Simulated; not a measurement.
System: sum formula AlN₃H₆, net charge 0, singlet state. SMILES: [NH2][Al]([NH2])[NH2]

Atoms: N1, Al2, N3, N4, H5, H6, H7, H8, H9, H10. Bonds: N1-Al2, N1-H5, N1-H6, Al2-N3, Al2-N4, N3-H7, N3-H8, N4-H9, N4-H10.

Optimised bond lengths (Å) and angles (degrees) at several levels: SVWN5/def2-TZVP with the program; r2SCAN/def2-TZVP with the program; B3LYP-D3(BJ)/def2-TZVP with the program; PBE0/def2-TZVP with the program; wB97X-V/def2-TZVP with the program.

```
coordinate  SVWN5/def2-TZVP  r2SCAN/def2-TZVP  B3LYP-D3(BJ)/def2-TZVP  PBE0/def2-TZVP  wB97X-V/def2-TZVP
----------  ---------------  ----------------  ----------------------  --------------  -----------------
N1-Al2                1.765             1.772                   1.774           1.772              1.775
N1-H5                 1.016             1.007                   1.007           1.006              1.007
Al2-N3                1.765             1.772                   1.774           1.772              1.775
Al2-N1-H5             124.7             125.2                   125.0           125.0              125.0
H5-N1-H6              110.5             109.6                   110.0           110.0              110.0
```
